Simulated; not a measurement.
The numbers below are computed, except where a source is named.
All-electron atom: Sb V in [Kr] 4d8 5s1 6s2 (not the ground configuration). Level of theory: scalar-relativistic Kohn-Sham, SCAN, spin-unpolarised, spherical densities, finite nucleus; meta-GGA in the generalised Kohn-Sham scheme; Fermi nuclear charge, rms radius 4.6802 fm (a radial shooting solver on a logarithmic mesh with Libxc functionals).

Unscreened Slater integrals over Kohn-Sham orbitals (cm^-1).

integral    value
F0(6s,6s)   55582
F0(6s,5s)   67394
G0(6s,5s)  4481.8
F0(6s,4d)   72880
G2(6s,4d)  3653.4
F0(6s,4p)   73686
G1(6s,4p)  2655.6
F0(5s,5s)  109320
F0(5s,4d)  131630
G2(5s,4d)   17831
F0(5s,4p)  134560
G1(5s,4p)   10946
F0(4d,4d)  205670
F2(4d,4d)  104950
F4(4d,4d)   69882
F0(4d,4p)  219190
F2(4d,4p)  112140
G1(4d,4p)  142620
G3(4d,4p)   88618
F0(4p,4p)  235940
F2(4p,4p)  124460

Derived for the open shells (J is the average intra-shell exchange parameter used in DFT+U). 4d: Racah B = F2/49 - 5 F4/441 = 1349 cm^-1, C = 35 F4/441 = 5546 cm^-1, C/B = 4.11, F4/F2 = 0.666, J = (F2 + F4)/14 = 12490 cm^-1.

The calculation behind this needed 0.19 s of wall time on one thread of Intel Xeon Platinum 8259CL. The host was shared, so the time is rough.
